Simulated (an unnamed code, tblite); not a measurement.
Two members of one family (Series C5H4MeRu(CO)2X), computed with the unnamed code in the gas phase; def2 core potentials for Ru, no spin–orbit coupling. Binding counts from free atoms in the multiplicity of their measured ground term, without zero-point energy. Singlets are spin-restricted. Names give formal oxidation states. The structures are stationary points that may keep the symmetry of their start.

First: Ru(C5H4Me)(CO)2(vinyl) (singlet, charge 0, PBE-D4/def2-SVP geometry).

Cartesian coordinates in Å:
```
Ru 0.305 -0.041 -0.462
C -0.375 -0.933 1.552
C -0.771 -2.358 1.802
C 0.924 -0.363 1.729
C 0.840 1.060 1.475
C -0.516 1.367 1.153
C -1.269 0.146 1.175
H -1.585 -2.681 1.125
H -1.136 -2.478 2.844
H 0.085 -3.046 1.663
H 1.827 -0.911 2.025
H 1.666 1.778 1.539
H -0.902 2.358 0.890
H -2.347 0.048 0.994
C -0.321 -1.382 -1.579
O -0.734 -2.244 -2.246
C 1.955 -0.054 -1.307
O 3.014 -0.066 -1.798
C -0.413 1.336 -1.841
C 0.241 2.113 -2.723
H -1.517 1.443 -1.784
H 1.333 2.065 -2.875
H -0.304 2.841 -3.351
```

| level | HOMO (eV) | LUMO (eV) | gap (eV) | binding per atom (eV) |
| --- | --- | --- | --- | --- |
| PBE-D4/def2-SVP | -5.23 | -1.76 | 3.47 | 5.20 |
| PBE-D4/def2-TZVP | -5.34 | -1.88 | 3.46 | 5.14 |
| r2SCAN-D4/def2-TZVP | -5.51 | -1.72 | 3.80 | 4.97 |
| PBE0-D4/def2-SVP | -6.35 | -0.82 | 5.53 | 5.03 |
| PBE0-D4/def2-TZVP | -6.41 | -0.90 | 5.51 | 4.97 |

Metal–donor distances: 8 × C 1.85 to 2.31 Å. The relaxed triplet lies at 2.17 eV (PBE-D4/def2-SVP) to 2.29 eV (PBE0-D4/def2-SVP) from the singlet.

Second: Ru(C5H4Me)(CO)2(COMe) (singlet, charge 0, PBE-D4/def2-SVP geometry).

```xyz
24

Ru   -0.2660   -0.2888   -0.3283
C     1.8288   -0.2821    0.7143
C     2.2413   -1.1404    1.8718
C     2.0023   -0.5672   -0.6740
C     1.5408    0.5667   -1.4468
C     1.0962    1.5650   -0.5273
C     1.2279    1.0382    0.7968
H     1.5450   -1.0330    2.7265
H     3.2520   -0.8498    2.2291
H     2.2776   -2.2096    1.5905
H     2.4314   -1.4900   -1.0840
H     1.5538    0.6579   -2.5384
H     0.6663    2.5358   -0.7979
H     0.9820    1.5660    1.7267
C    -1.2371   -0.9417    1.1071
O    -1.7640   -1.3755    2.0556
C    -0.9577   -1.5972   -1.4596
O    -1.3651   -2.4373   -2.1585
C    -1.8209    0.9172   -1.0458
C    -3.1576    0.9451   -0.3251
O    -1.6232    1.5985   -2.0329
H    -3.8631    1.6211   -0.8477
H    -3.5772   -0.0798   -0.2745
H    -3.0135    1.2808    0.7222
```

Task: Estimate the same table for the second.

Result: 
```tsv
level	HOMO (eV)	LUMO (eV)	gap (eV)	binding per atom (eV)
PBE-D4/def2-SVP	-4.83	-1.85	2.99	5.24
PBE-D4/def2-TZVP	-4.97	-1.98	2.98	5.17
r2SCAN-D4/def2-TZVP	-5.14	-1.83	3.31	5.00
PBE0-D4/def2-SVP	-5.96	-0.94	5.02	5.05
PBE0-D4/def2-TZVP	-6.03	-1.02	5.00	4.99
```

Metal–donor distances: 8 × C 1.85 to 2.34 Å. The relaxed triplet lies at 2.15 eV (B3LYP-D4/def2-TZVP) to 2.57 eV (B2PLYP/def2-TZVP) from the singlet.

Cost: 59 timed runs behind this (inputs of 23 to 24 atoms), on 1 to 4 threads of AMD EPYC 7R13 or Arm Neoverse V2, plus one NVIDIA H100 GPU for 31 of the runs. Among them: B3LYP-D4/def2-TZVP single point in the unnamed code (4 runs, 24 atoms), 4.3 to 9 s each on one NVIDIA H100 GPU, with 2 threads; r2SCAN-D4/def2-TZVP single point in the unnamed code (5 runs, 23 to 24 atoms), 4.5 to 28 s each on 2 to 4 threads, plus one NVIDIA H100 GPU for 4 of the runs; PBE-D4/def2-SVP single point in the unnamed code (5 runs, 23 to 24 atoms), 3.3 to 16 s each on 2 to 4 threads, plus one NVIDIA H100 GPU for one of the runs; PBE-D4/def2-SVP relaxation in the unnamed code (2 runs, 23 to 24 atoms), 16 s to 1.9 min each on 2 to 4 threads, plus one NVIDIA H100 GPU for one of the runs. Each time covers all that its run computed. The hosts and some GPUs were shared, and the unnamed code was a development build.
